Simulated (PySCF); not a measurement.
# Electron correlation in Am⁶⁰⁺ (americium, charge +60)

Starting occupation: [Ar] 3d10 4s2 4p5, 4p1/2 with m_j = -1/2, +1/2, 4p3/2 with m_j = -1/2, +1/2, +3/2. All numbers are calculated (PySCF 2.14, X2C-1e with screened-nucleus spin-orbit coupling, Gaussian nucleus, in an even-tempered Gaussian basis (16 s from 11 bohr⁻², ratio 2.8; 14 p from 14 bohr⁻², ratio 2.8; 8 d from 24 bohr⁻², ratio 2.8; 4 f from 60 bohr⁻², ratio 3)). Frozen: [Ne]; 25 electrons correlated; the 78 highest virtual spinors left out.

MP2 pair energies summed by pair of shells (mhartree):

```json
{"pair": "3d3/2-3d5/2", "energy": "-184.54", "share (%)": "17.0"}
{"pair": "3d5/2-3d5/2", "energy": "-131.28", "share (%)": "12.1"}
{"pair": "4p1/2-4p3/2", "energy": "-65.48", "share (%)": "6.0"}
{"pair": "3d3/2-3d3/2", "energy": "-56.97", "share (%)": "5.2"}
{"pair": "3d5/2-3p3/2", "energy": "-56.39", "share (%)": "5.2"}
{"pair": "3d5/2-4p3/2", "energy": "-54.50", "share (%)": "5.0"}
{"pair": "4p3/2-4p3/2", "energy": "-51.34", "share (%)": "4.7"}
{"pair": "3d5/2-4p1/2", "energy": "-46.22", "share (%)": "4.3"}
{"pair": "3d3/2-3p3/2", "energy": "-38.84", "share (%)": "3.6"}
{"pair": "3d3/2-4p3/2", "energy": "-34.92", "share (%)": "3.2"}
{"pair": "3d3/2-4p1/2", "energy": "-29.22", "share (%)": "2.7"}
{"pair": "4p3/2-4s1/2", "energy": "-29.00", "share (%)": "2.7"}
{"pair": "3d5/2-4s1/2", "energy": "-26.14", "share (%)": "2.4"}
{"pair": "3d5/2-3p1/2", "energy": "-23.86", "share (%)": "2.2"}
{"pair": "4p1/2-4p1/2", "energy": "-22.13", "share (%)": "2.0"}
{"pair": "3d5/2-3s1/2", "energy": "-21.78", "share (%)": "2.0"}
{"pair": "3p3/2-3p3/2", "energy": "-21.59", "share (%)": "2.0"}
{"pair": "3p1/2-3p3/2", "energy": "-20.41", "share (%)": "1.9"}
{"pair": "3p3/2-4p3/2", "energy": "-16.76", "share (%)": "1.5"}
{"pair": "3d3/2-4s1/2", "energy": "-16.52", "share (%)": "1.5"}
{"pair": "3d3/2-3p1/2", "energy": "-16.00", "share (%)": "1.5"}
{"pair": "3p3/2-4p1/2", "energy": "-15.44", "share (%)": "1.4"}
{"pair": "3d3/2-3s1/2", "energy": "-15.05", "share (%)": "1.4"}
{"pair": "4p1/2-4s1/2", "energy": "-14.91", "share (%)": "1.4"}
{"pair": "3p3/2-4s1/2", "energy": "-13.56", "share (%)": "1.2"}
{"pair": "3p3/2-3s1/2", "energy": "-11.16", "share (%)": "1.0"}
{"pair": "4s1/2-4s1/2", "energy": "-9.04", "share (%)": "0.8"}
{"pair": "3p1/2-4p3/2", "energy": "-6.26", "share (%)": "0.6"}
{"pair": "3p1/2-3s1/2", "energy": "-6.18", "share (%)": "0.6"}
{"pair": "3p1/2-3p1/2", "energy": "-5.45", "share (%)": "0.5"}
```

Total MP2 correlation energy: -1085.5 mhartree.

At this charge the one-electron X2C treatment keeps the bare 1/r₁₂, with no two-electron picture change or Breit term. The effect here is smaller than on the frozen 1s shell.
